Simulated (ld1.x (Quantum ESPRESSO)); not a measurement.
## thorium ultrasoft: all-electron and pseudo phase curves

- Element: Th (Z = 90)
- Generator: ld1.x (Quantum ESPRESSO) 7.5
- Type: ultrasoft
- Functional: LDA (PZ)
- Relativity: scalar-relativistic
- Frozen core: [Xe] 4f14
- Valence charge: 22
- Reference configuration: 5d10 5f0 6s2 6p6 6d2 7s1.5 7p0 (charge +0.5)
- Partial waves: 6s (bound): rcut 2.10, rcutus 2.25 bohr; 7s (bound): rcut 2.10, rcutus 2.25 bohr; 6p (bound): rcut 2.40, rcutus 2.70 bohr; 7p (bound, empty): rcut 2.40, rcutus 2.70 bohr; 5d (bound): rcut 1.20, rcutus 1.40 bohr; 6d (bound): rcut 1.20, rcutus 1.40 bohr; 5f (bound, empty): rcut 1.90, rcutus 2.20 bohr; 5f channel at 0.25 Ry: rcut 1.90, rcutus 2.20 bohr
- Local potential: all-electron potential smoothed inside 2.20 bohr (lloc = -2)
- Core correction: Bessel-smoothed model core, default radius (core density twice the valence density)
- Augmentation charge: PSQ, inside the norm-conserving radii

The phase is arctan(r·u′/u) with u = r·R(r), unwrapped; energies in Ry, scanned from -9 to 5 Ry. A pole is an energy at which the radial function vanishes at the test radius. The pseudo phase is shifted by a multiple of π to meet the all-electron one at the reference energy, and phase errors are pseudo minus all-electron; the curves can meet again beyond the range given. Levels narrower than the energy grid can be missing from the lists of poles. n/a: not evaluated, since a narrow level or a reset projector energy made the automatic matching unsafe.

| channel | radius (bohr) | reference energy (Ry) | poles, all-electron | poles, pseudo | unbroken range about the reference energy with phases within 0.05 rad | phase error 1 Ry above the reference energy (rad) |
| --- | --- | --- | --- | --- | --- | --- |
| s | 2.95 | -0.52 | -3.50, 2.80 | -3.50, 2.45 | below 3.0 | -0.009 |
| p | 2.95 | -0.25 | -1.60, 4.68 | -1.59, 4.75 | the whole range | +0.003 |
| d | 2.95 | -0.44 | 0.80 | 0.81 | n/a | n/a |
| f | 2.95 | -0.51 | -0.34, 4.05 | -0.34, 4.12 | the whole range | +0.000 |

Phases in the p channel:

```json
{"E (Ry)": "-9.00", "all-electron": "1.449", "pseudo": "1.449"}
{"E (Ry)": "-8.52", "all-electron": "1.445", "pseudo": "1.445"}
{"E (Ry)": "-8.04", "all-electron": "1.440", "pseudo": "1.440"}
{"E (Ry)": "-7.56", "all-electron": "1.435", "pseudo": "1.435"}
{"E (Ry)": "-7.08", "all-electron": "1.429", "pseudo": "1.430"}
{"E (Ry)": "-6.60", "all-electron": "1.423", "pseudo": "1.423"}
{"E (Ry)": "-6.12", "all-electron": "1.415", "pseudo": "1.416"}
{"E (Ry)": "-5.64", "all-electron": "1.406", "pseudo": "1.407"}
{"E (Ry)": "-5.16", "all-electron": "1.395", "pseudo": "1.396"}
{"E (Ry)": "-4.68", "all-electron": "1.381", "pseudo": "1.382"}
{"E (Ry)": "-4.20", "all-electron": "1.363", "pseudo": "1.363"}
{"E (Ry)": "-3.72", "all-electron": "1.336", "pseudo": "1.337"}
{"E (Ry)": "-3.24", "all-electron": "1.292", "pseudo": "1.292"}
{"E (Ry)": "-2.76", "all-electron": "1.192", "pseudo": "1.193"}
{"E (Ry)": "-2.28", "all-electron": "0.602", "pseudo": "0.603"}
{"E (Ry)": "-1.80", "all-electron": "-1.443", "pseudo": "-1.443"}
{"E (Ry)": "-1.32", "all-electron": "-1.657", "pseudo": "-1.657"}
{"E (Ry)": "-0.84", "all-electron": "-1.744", "pseudo": "-1.744"}
{"E (Ry)": "-0.36", "all-electron": "-1.821", "pseudo": "-1.821"}
{"E (Ry)": "0.12", "all-electron": "-1.922", "pseudo": "-1.922"}
{"E (Ry)": "0.60", "all-electron": "-2.111", "pseudo": "-2.109"}
{"E (Ry)": "1.08", "all-electron": "-2.613", "pseudo": "-2.599"}
{"E (Ry)": "1.56", "all-electron": "-3.705", "pseudo": "-3.672"}
{"E (Ry)": "2.04", "all-electron": "-4.268", "pseudo": "-4.249"}
{"E (Ry)": "2.52", "all-electron": "-4.468", "pseudo": "-4.455"}
{"E (Ry)": "3.00", "all-electron": "-4.566", "pseudo": "-4.556"}
{"E (Ry)": "3.48", "all-electron": "-4.625", "pseudo": "-4.616"}
{"E (Ry)": "3.96", "all-electron": "-4.666", "pseudo": "-4.659"}
{"E (Ry)": "4.44", "all-electron": "-4.698", "pseudo": "-4.693"}
{"E (Ry)": "4.92", "all-electron": "-4.726", "pseudo": "-4.723"}
```

Run time: the calculation behind this took 2.3 s (wall time) on one thread (processor not recorded).
